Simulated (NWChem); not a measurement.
```json
[
 {"": "A", "SMILES": "[NH2][Ge]([F])([F])[F]", "formula": "GeNH2F3", "geometry optimised at": "PBE0/def2-SVP"},
 {"": "B", "SMILES": "[NH2][Hf]([F])([F])[F]", "formula": "HfNH2F3", "geometry optimised at": "PBE0/def2-SVP"},
 {"": "C", "SMILES": "[F][Ti]([F])([F])[NH2]", "formula": "TiNH2F3", "geometry optimised at": "PBE0/def2-SVP"},
 {"": "D", "SMILES": "[CH3][Al]([NH2])[Cl]", "formula": "CH5AlClN", "geometry optimised at": "PBE0/def2-SVP"}
]
```

### Question
Rank by vertical ionisation energy (ΔSCF), lowest first, as NWChem gives it at CAM-B3LYP/def2-SVP; def2 core potentials past Kr. Flexible species stand in one conformer each, which need not be the lowest.

### Answer
D (9.91 eV), B (10.53 eV), C (10.78 eV), A (11.61 eV)
